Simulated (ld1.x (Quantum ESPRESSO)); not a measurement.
# Logarithmic derivatives: Md, PAW

* Element: mendelevium (Md)
* Generator: ld1.x (Quantum ESPRESSO) 7.5
* Type: PAW
* Functional: PBEsol
* Relativity: fully relativistic
* Frozen core: [Xe] 4f14 5d10
* Valence charge: 23
* Reference configuration: 5f13 6s2 6p6 6d0 7s1 7p0 (charge +1)
* Partial waves: 6s (bound): rcut 2.00, rcutus 2.20 bohr; 7s (bound): rcut 2.00, rcutus 2.20 bohr; 6p (bound): rcut 2.50, rcutus 3.05 bohr; 7p (bound, empty): rcut 2.50, rcutus 3.05 bohr; 6d (bound, empty): rcut 3.10, rcutus 4.15 bohr; 6d channel at 0.95 Ry: rcut 3.10, rcutus 4.15 bohr; 5f (bound): rcut 1.10, rcutus 1.35 bohr; 5f channel at 1.35 Ry: rcut 1.10, rcutus 1.35 bohr
* Local potential: all-electron potential smoothed inside 3.20 bohr (lloc = -1)
* Core correction: a·sin(br)/r model core inside 0.60 bohr
* Augmentation charge: BESSEL, radius 0.90 bohr

Open shells are filled in proportion to 2j + 1 (rel_dist='average').

The phase is arctan(r·u′/u) with u = r·R(r), unwrapped; energies in Ry, scanned from -7 to 5 Ry. A pole is an energy at which the radial function vanishes at the test radius. The pseudo phase is shifted by a multiple of π to meet the all-electron one at the reference energy, and phase errors are pseudo minus all-electron; the curves can meet again beyond the range given. Levels narrower than the energy grid can be missing from the lists of poles.

| channel | radius (bohr) | reference energy (Ry) | poles, all-electron | poles, pseudo | unbroken range about the reference energy with phases within 0.05 rad | phase error 1 Ry above the reference energy (rad) |
| --- | --- | --- | --- | --- | --- | --- |
| s | 4.50 | -0.71 | -0.42, 2.30 | -0.42, 2.28 | below 3.8 | -0.000 |
| p1/2 | 4.50 | -0.44 | 0.10, 2.97 | 0.11, 3.42 | below 0.9 | +0.011 |
| p3/2 | 4.50 | -0.35 | -2.12, 0.49, 3.63 | -2.12, 0.47, 2.89 | below 1.2 | -0.006 |
| d3/2 | 4.50 | -0.48 | -0.35, 1.66 | -0.35, 1.61, 4.59 | below 2.2 | -0.042 |
| d5/2 | 4.50 | -0.44 | -0.27, 1.77 | -0.27, 1.69, 4.44 | below 2.1 | -0.041 |
| f5/2 | 4.50 | -0.98 | 1.15, 3.73 | 1.15, 3.78 | below 5.0 | +0.001 |
| f7/2 | 4.50 | -0.83 | 1.18, 3.78 | 1.18, 3.83 | the whole range | +0.001 |

The ghost test of this file was not conclusive.

Phases in the d5/2 channel:

| E (Ry) | all-electron | pseudo |
| --- | --- | --- |
| -7.00 | 1.484 | 1.484 |
| -6.48 | 1.481 | 1.481 |
| -5.96 | 1.477 | 1.477 |
| -5.44 | 1.472 | 1.472 |
| -4.92 | 1.467 | 1.466 |
| -4.40 | 1.460 | 1.460 |
| -3.88 | 1.452 | 1.452 |
| -3.36 | 1.442 | 1.442 |
| -2.84 | 1.429 | 1.429 |
| -2.32 | 1.411 | 1.410 |
| -1.80 | 1.383 | 1.382 |
| -1.28 | 1.331 | 1.329 |
| -0.76 | 1.145 | 1.141 |
| -0.24 | -1.604 | -1.608 |
| 0.28 | -2.037 | -2.054 |
| 0.80 | -4.180 | -4.182 |
| 1.32 | -4.612 | -4.616 |
| 1.84 | -4.724 | -4.747 |
| 2.36 | -4.811 | -4.934 |
| 2.88 | -4.980 | -7.327 |
| 3.40 | -6.775 | -7.739 |
| 3.92 | -7.668 | -7.815 |
| 4.44 | -7.782 | -7.854 |
| 4.96 | -7.834 | -7.885 |

Run time: the calculation behind this took 4.4 s of wall time on one thread (processor not recorded).
